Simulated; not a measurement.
Geometry optimisation, RKS revPBE/6-31G.

input.yaml

```yaml
crystal:
  periodic: [false, false, false]
  atoms:
    - { symbol: C, position_ang: [-1.4548, -0.3088, -0.1344] }
    - { symbol: "N", position_ang: [-0.3051, 0.4705, -0.498] }
    - { symbol: Si, position_ang: [-0.2934, 2.12325, -0.44344] }
    - { symbol: O, position_ang: [-0.49887, 2.61038, 1.13646] }
    - { symbol: F, position_ang: [1.16624, 2.64671, -0.88022] }
    - { symbol: Cl, position_ang: [-1.75608, 2.97704, -1.57952] }
    - { symbol: H, position_ang: [-1.3154, -1.3442, -0.1946] }
    - { symbol: H, position_ang: [-1.8204, 0.0091, 0.8512] }
    - { symbol: H, position_ang: [-2.2979, -0.0031, -0.8125] }
    - { symbol: H, position_ang: [0.01926, 0.23155, -1.43431] }
    - { symbol: H, position_ang: [0.05355, 2.10313, 1.72018] }
basis:
  gaussian: { orbitals: "6-31G" }
hamiltonian:
  xc: revpbe
relax:
  f_tol: 0.015
  max_steps: 40
```

Launched with:

```bash
$ dft run input.yaml --threads 1 --pin off --max-ram 2048MiB --backend cpu --events-out ev --progress --plain --runs-dir out
```

Task: Where does it end, and by what steps?

Result: It converged. Limits of this set-up: no polarisation functions. After 10 steps the energy has fallen by 1.131 eV; Cl6 moved furthest, 0.53 Å.

```tsv
step	energy less start (eV)	largest force component (eV/Å)	accepted
0	0.0000	2.864	yes
1	-0.8752	1.465	yes
2	-1.0868	0.790	yes
3	-1.1141	0.398	yes
4	-1.1250	0.130	yes
5	-1.1272	0.071	yes
6	-1.1288	0.059	yes
7	-1.1300	0.060	yes
8	-1.1306	0.036	yes
9	-1.1308	0.017	yes
10	-1.1308	0.008	yes
```

```xyz
11
Properties=species:S:1:pos:R:3
C -1.539 -0.371 -0.186
N -0.450 0.478 -0.717
Si -0.288 2.195 -0.438
O -0.498 2.628 1.215
F 1.255 2.596 -1.048
Cl -1.722 3.490 -1.440
H -1.142 -1.364 0.087
H -1.950 0.090 0.726
H -2.365 -0.504 -0.910
H 0.119 0.061 -1.454
H 0.078 2.216 1.897
```

Time of the run: 52 s on 1 thread of Arm Neoverse V2, on a shared host, peak memory 0.23 GiB.
